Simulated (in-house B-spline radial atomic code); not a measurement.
Successive ionisation energies of curium; each step leads to the configuration of the next row (after the last: bare). NIST's values go from ground level to ground level; the uncertainty of those that are theory runs from under 0.1 % in few-electron ions to several per cent in heavy many-electron ones. Computed with an all-electron radial atomic-structure program (B-spline basis): non-relativistic Hartree-Fock, average of the configuration, point nuclei.

This level leaves out relativity, spin-orbit splitting included, which matters for heavy ions.

```tsv
ion	configuration	ionisation energy (eV)	tabulated value (eV)	tabulated kind	computed minus tabulated (eV)	highest orbital	largest mean radius (bohr)
Cm88+	[He] 2s2 2p4	28057.2	28700	tabulated theory	-643	2p	0.064307
Cm89+	[He] 2s2 2p3	28494.6	29100	tabulated theory	-605	2p	0.064105
Cm90+	[He] 2s2 2p2	?	?	tabulated theory	?	?	?
Cm91+	[He] 2s2 2p1	?	?	tabulated theory	?	?	?
Cm92+	[He] 2s2	29927.8	36000	tabulated theory	-6072	2s	0.063504
Cm93+	[He] 2s1	30315.0	36493	tabulated theory	-6178	2s	0.063319
Cm94+	1s2	123760.4	143311	tabulated theory	-19551	1s	0.015686
Cm95+	1s1	125390.1	145740.1	tabulated theory	-20350	1s	0.015625
```

Fill in the row of Cm90+.

ionisation energy (eV): 28934.8; tabulated value (eV): 34600; computed minus tabulated (eV): -5665; highest orbital: 2p; largest mean radius (bohr): 0.063903.

Fill in the row of Cm91+.

ionisation energy (eV): 29377.8; tabulated value (eV): 35200; computed minus tabulated (eV): -5822; highest orbital: 2p; largest mean radius (bohr): 0.063703.

Where is the largest jump?

From Cm93+ to Cm94+, by a factor of 4.08 (30315 to 123760 eV); the highest orbital goes from 2s to 1s.

Timing: 8 timed runs behind this needed 0.01 to 0.04 s of wall time each (median 0.02 s), on one thread (processor not recorded).
